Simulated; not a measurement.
Program: an electronic-structure code.

input.yaml

```yaml
crystal:
  periodic: [false, false, false]
  atoms:
    - { symbol: Sn, position_ang: [0.012197, -0.064822, 0.631906] }
    - { symbol: H, position_ang: [-0.108886, 0.339639, 2.263809] }
    - { symbol: O, position_ang: [1.81447, -0.645478, 0.161404] }
    - { symbol: H, position_ang: [2.24026, -0.21201, -0.563165] }
    - { symbol: O, position_ang: [-0.421426, 1.439384, -0.531846] }
    - { symbol: H, position_ang: [-1.095163, 1.309399, -1.18252] }
    - { symbol: O, position_ang: [-1.195101, -1.515436, 0.135084] }
    - { symbol: H, position_ang: [-0.811552, -2.299176, -0.230271] }
basis:
  gaussian: { orbitals: def2-SVP }
hamiltonian:
  xc: hf
neb:
  order_check: false
  images: 8
  f_tol: 0.05
  max_iterations: 8
  climbing: false
  final_atoms:
    - { symbol: H, position_ang: [-0.89520926, -2.23585629, -0.33325975] }
    - { symbol: O, position_ang: [-0.47174435, -1.39208738, -0.35400629] }
    - { symbol: H, position_ang: [-0.61670672, 1.18957104, -1.46062865] }
    - { symbol: O, position_ang: [-1.03664587, 1.46079246, -0.65717719] }
    - { symbol: H, position_ang: [1.31207173, -0.71911735, 0.27241052] }
    - { symbol: O, position_ang: [1.34707744, 0.04816464, 0.84279096] }
    - { symbol: H, position_ang: [1.92691804, -0.14361646, 1.56515809] }
    - { symbol: Sn, position_ang: [-1.130962, 0.14364933, 0.80911331] }
  initial_path: idpp
```

Command:

```bash
$ dft run input.yaml --threads 1 --pin off --max-ram 2048MiB --backend cpu --events-out ev --progress --plain --runs-dir out
```

What happens when this is run?

The input was rejected before any iteration.

```
Error: 8 input errors — fix all and re-run
  1. invalid value for `neb.final_atoms`: atom 0 is H but atom 0 of crystal.atoms is Sn — the final endpoint must list the same atoms in the same order
  2. invalid value for `neb.final_atoms`: atom 1 is O but atom 1 of crystal.atoms is H — the final endpoint must list the same atoms in the same order
  3. invalid value for `neb.final_atoms`: atom 2 is H but atom 2 of crystal.atoms is O — the final endpoint must list the same atoms in the same order
  4. invalid value for `neb.final_atoms`: atom 3 is O but atom 3 of crystal.atoms is H — the final endpoint must list the same atoms in the same order
  5. invalid value for `neb.final_atoms`: atom 4 is H but atom 4 of crystal.atoms is O — the final endpoint must list the same atoms in the same order
  6. invalid value for `neb.final_atoms`: atom 5 is O but atom 5 of crystal.atoms is H — the final endpoint must list the same atoms in the same order
  7. invalid value for `neb.final_atoms`: atom 6 is H but atom 6 of crystal.atoms is O — the final endpoint must list the same atoms in the same order
  8. invalid value for `neb.final_atoms`: atom 7 is Sn but atom 7 of crystal.atoms is H — the final endpoint must list the same atoms in the same order
```

Timing: the run behind this (8 atoms in its input) lasted 0.03 s of wall time on one thread of Arm Neoverse V1. The host was shared, so the time is rough. The program was a development build.
